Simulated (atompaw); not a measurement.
Logarithmic derivatives: tantalum, PAW (atompaw)

* Element: Ta (Z = 73)
* Generator: atompaw 4.2.0.5
* Type: PAW
* Functional: LDA (PW92)
* Relativity: scalar-relativistic
* Frozen core: [Xe] 4f14
* Valence charge: 5
* Reference configuration: 5d2 6s0 6p0 (charge +3)
* Partial waves: 6s (bound, empty): rc 2.15 bohr; 6s channel at -1.6 Ry: rc 2.15 bohr; 6p (bound, empty): rc 2.80 bohr; 6p channel at 1.95 Ry: rc 2.80 bohr; 5d (bound): rc 1.70 bohr; 5d channel at -0.1 Ry: rc 1.70 bohr
* Local potential: bessel scheme, radius 2.75 bohr
* Core correction: smooth core density matched at 1.75 bohr
* Augmentation charge: sinc compensation charge, radius 2.40 bohr; PAW radius 2.80 bohr; waves and projectors: custom polynom vanderbiltortho

The phase is arctan(r·u′/u) with u = r·R(r), unwrapped; energies in Ry, scanned from -4 to 5 Ry. A pole is an energy at which the radial function vanishes at the test radius. The pseudo phase is shifted by a multiple of π to meet the all-electron one at the reference energy, and phase errors are pseudo minus all-electron; the curves can meet again beyond the range given. Levels narrower than the energy grid can be missing from the lists of poles.

```csv
channel,radius (bohr),reference energy (Ry),"poles, all-electron","poles, pseudo",unbroken range about the reference energy with phases within 0.05 rad,phase error 1 Ry above the reference energy (rad)
s,2.82,-2.02,-0.30,-0.30,below 3.0,+0.000
p,2.82,-1.48,1.19,1.18,the whole range,-0.001
d,2.82,-2.16,"-1.78, 3.75","-1.78, 3.87",the whole range,+0.000
```

Note: ghost states, extra bound levels that the all-electron valence spectrum of the same l lacks: p at -125.1 eV, s at -66.7 eV. A true bound ghost makes a file unfit for plane-wave use.

Phases in the p channel:

```json
{"E (Ry)": "-4.00", "all-electron": "1.341", "pseudo": "1.326"}
{"E (Ry)": "-3.52", "all-electron": "1.299", "pseudo": "1.291"}
{"E (Ry)": "-3.04", "all-electron": "1.243", "pseudo": "1.238"}
{"E (Ry)": "-2.56", "all-electron": "1.153", "pseudo": "1.149"}
{"E (Ry)": "-2.08", "all-electron": "0.972", "pseudo": "0.970"}
{"E (Ry)": "-1.60", "all-electron": "0.483", "pseudo": "0.483"}
{"E (Ry)": "-1.12", "all-electron": "-0.590", "pseudo": "-0.591"}
{"E (Ry)": "-0.64", "all-electron": "-1.163", "pseudo": "-1.164"}
{"E (Ry)": "-0.16", "all-electron": "-1.369", "pseudo": "-1.370"}
{"E (Ry)": "0.32", "all-electron": "-1.470", "pseudo": "-1.471"}
{"E (Ry)": "0.80", "all-electron": "-1.533", "pseudo": "-1.533"}
{"E (Ry)": "1.28", "all-electron": "-1.579", "pseudo": "-1.579"}
{"E (Ry)": "1.76", "all-electron": "-1.618", "pseudo": "-1.618"}
{"E (Ry)": "2.24", "all-electron": "-1.655", "pseudo": "-1.655"}
{"E (Ry)": "2.72", "all-electron": "-1.695", "pseudo": "-1.695"}
{"E (Ry)": "3.20", "all-electron": "-1.746", "pseudo": "-1.746"}
{"E (Ry)": "3.68", "all-electron": "-1.819", "pseudo": "-1.821"}
{"E (Ry)": "4.16", "all-electron": "-1.953", "pseudo": "-1.957"}
{"E (Ry)": "4.64", "all-electron": "-2.287", "pseudo": "-2.299"}
```

Cost: the atompaw run behind this took 13 s of wall time on one thread (processor not recorded).
